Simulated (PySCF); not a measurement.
## Level dependence for SMILES [Br][Ti]([Br])([Br])[Br], Br4Ti

Geometry:
```csv
atom,x (Å),y (Å),z (Å)
Br1,-1.529,0.813,-1.508
Ti2,0.011,0.006,0.001
Br3,2.061,-0.185,-1.036
Br4,0.170,1.415,1.824
Br5,-0.679,-2.082,0.680
```

Two-component X2C with spin–orbit coupling, PySCF, PBE0-D3(BJ)/def2-SVP geometry. At PBE0/pcSseg-1 (x2c-TZVPall-2c with free s on Br, x2c-SVPall-2c on Ti), spin–orbit X2C: σ(Br, atom 1), ppm = 1028; Vzz(Br, atom 1), au = 1.493.

Task: How do these values move with PBE/pcJ-1 (dyall-v2z on Br, dyall-v2z on Ti), spin–orbit X2C; B3LYP/pcJ-1 (dyall-v2z on Br, dyall-v2z on Ti), spin–orbit X2C; BHandHLYP/pcJ-1 (dyall-v2z on Br, dyall-v2z on Ti), spin–orbit X2C; KT2/pcJ-1 (dyall-v2z on Br, dyall-v2z on Ti), spin–orbit X2C; PBE0/pcJ-1 (dyall-v2z on Br, dyall-v2z on Ti), spin–orbit X2C?

Result: 
| level | σ(Br, atom 1), ppm | Vzz(Br, atom 1), au | basis functions |
| --- | --- | --- | --- |
| PBE/pcJ-1 (dyall-v2z on Br, dyall-v2z on Ti), spin–orbit X2C | 1089 | 1.314 | 424 |
| B3LYP/pcJ-1 (dyall-v2z on Br, dyall-v2z on Ti), spin–orbit X2C | 985 | 1.415 | 424 |
| BHandHLYP/pcJ-1 (dyall-v2z on Br, dyall-v2z on Ti), spin–orbit X2C | 1026 | 1.637 | 424 |
| KT2/pcJ-1 (dyall-v2z on Br, dyall-v2z on Ti), spin–orbit X2C | 1159 | 1.279 | 424 |
| PBE0/pcJ-1 (dyall-v2z on Br, dyall-v2z on Ti), spin–orbit X2C | 1060 | 1.467 | 424 |

σ(Br, atom 1), ppm: from 985 (B3LYP/pcJ-1 (dyall-v2z on Br, dyall-v2z on Ti), spin–orbit X2C) to 1159 (KT2/pcJ-1 (dyall-v2z on Br, dyall-v2z on Ti), spin–orbit X2C). Vzz(Br, atom 1), au: from 1.279 (KT2/pcJ-1 (dyall-v2z on Br, dyall-v2z on Ti), spin–orbit X2C) to 1.637 (BHandHLYP/pcJ-1 (dyall-v2z on Br, dyall-v2z on Ti), spin–orbit X2C).

Cost: 6 timed runs behind this (inputs of 5 atoms) took 2.3 to 21 min of wall time each (median 18 min), on 1 to 2 threads of Arm Neoverse V2. The hosts were shared, so the times are rough.
